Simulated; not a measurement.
Gas-phase electronic energies from the program, PBE0-D4/def2-TZVP geometries. CBS: MP2 limit from def2 TZ/QZ plus the TZ coupled-cluster correction, frozen cores. This one scheme is used for every species. DFT in def2-TZVPP. For Ge outer-core shells are correlated without core-valence functions, which leaves a few kJ/mol of doubt a bond. Scalar relativity is left out up to krypton. One conformer a species, not always the lowest.

`[SiH3]N[CH2][GeH3]` + H–F → `FCN[SiH3]` + GeH₄  (substitution at a C–Ge bond)

```tsv
level	ΔE (kJ/mol)	difference from CCSD(T)/CBS
revPBE-D4	18.2	-10.4
r2SCAN-D4	8.9	-19.7
ωB97X-V	7.7	-20.9
BLYP	-2.4	-31.0
r2SCANh	8.9	-19.7
r2SCAN0	11.1	-17.5
LC-ωPBE	9.7	-18.9
CCSD/def2-SVP	-2.3	-30.9
HF/def2-TZVPP	-6.3	-34.9
MP2/def2-QZVPP	37.0	8.4
CCSD(T)/CBS	28.6	0
```

Largest T1 diagnostic among the species: 0.012.

The D4 term adds +9.7 kJ/mol with B3LYP and +5.5 kJ/mol with PBE0; it sums over pairs of atoms, weighted by their polarisabilities, and B3LYP, whose exchange is more repulsive, gets the larger term. From PBE to PBE0 (25 % exact exchange), in def2-TZVPP and without D4, ΔE moves by +3.7 kJ/mol. In def2-TZVPP, CCSD(T) changes the Hartree–Fock value by +28.7 kJ/mol (the triples alone add +2.1 kJ/mol) and MP2 changes it by +39.8 kJ/mol.

B3LYP here is the variant with VWN-RPA as its local correlation; programs differ in this.

CCSD(T)/CBS has its own doubt, a few kJ/mol and more with outer-core shells, so smaller differences from it don't rank the levels.

Wall times of runs on species here (2 to 13 atoms): revPBE-D4/def2-TZVPP single point (4 runs), 0.15 to 2.5 s each on 2 to 4 threads; LC-wPBE/def2-TZVPP single point (2 runs), 2.8 to 3.1 s each on 2 to 4 threads; CCSD(T)/def2-QZVPP single point (2 runs), 0.75 to 33 s each on 2 threads; PBE0-D4/def2-TZVP vibrational analysis (4 runs), 1.2 s to 2.4 min each on 2 to 4 threads. The processor was Arm Neoverse V1 (where recorded). Some hosts were shared, and the program was a development build.
